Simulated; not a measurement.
# Abstraction of F: InH2F + CH7Si2 → InH2 + CH7FSi2

Species: InH2F `[F][InH2]`, singlet; CH7Si2 `[SiH2]C[SiH3]`, doublet; InH2 `[InH2]`, doublet; CH7FSi2 `F[SiH2]C[SiH3]`, singlet. A radical takes F: the energy is the difference in strength between the In–F bond broken and the Si–F bond made.

Shapes, held fixed at every level: PBE0-D4/def2-TZVP. Flexible molecules stand in one conformer, not always the lowest. Programs: an electronic-structure code. Electronic energies: no zero-point or thermal term.

| level | kind | ΔE (kJ/mol) | less CCSD(T)/def2-TZVPP | core time (sum over the molecules) |
| --- | --- | --- | --- | --- |
| PBE-D4/def2-TZVPP | GGA | -129.8 | +17.6 | 23 s |
| r2SCAN-D4/def2-TZVPP | meta-GGA | -138.5 | +8.9 | 50 s |
| B3LYP-D4/def2-TZVPP | global hybrid | -146.7 | +0.7 | 36 s |
| PBE0-D4/def2-TZVPP | global hybrid | -139.9 | +7.5 | 27 s |
| wB97M-V/def2-TZVPP | range-separated hybrid | -153.1 | -5.7 | 1.7 min |
| B2PLYP/def2-TZVPP | double hybrid | -147.1 | +0.3 | 44 s |
| CCSD(T)/def2-TZVPP | coupled cluster or CI | -147.4 | 0.0 | 14 min |

The highest level, CCSD(T)/def2-TZVPP, gives ΔE = -147.4 kJ/mol; the levels span -153.1 to -129.8. The column of differences is taken from that level and isn't an error. No measured value is set beside it here. Open shells run unrestricted unless RO is named. For atoms past krypton def2 sets carry core potentials with scalar relativity. Correlated rows may include outer-core shells of In, which these sets cover unevenly. Core time is wall time times threads, on shared x86 and Arm servers, and rough.

Cost: 31 timed runs behind this (inputs of 3 to 11 atoms) needed 0.9 to 80 s of wall time each (median 2.4 s), on 2 to 4 threads of Arm Neoverse V2 or Intel Xeon Platinum 8581C (where recorded). Of these: PBE-D4/def2-TZVPP single point (4 runs), 0.9 to 2 s each; CCSD(T)/def2-TZVPP single point (4 runs), 2.5 to 80 s each. This isn't a like-for-like benchmark. Some hosts were shared with other jobs. The program was a development build.
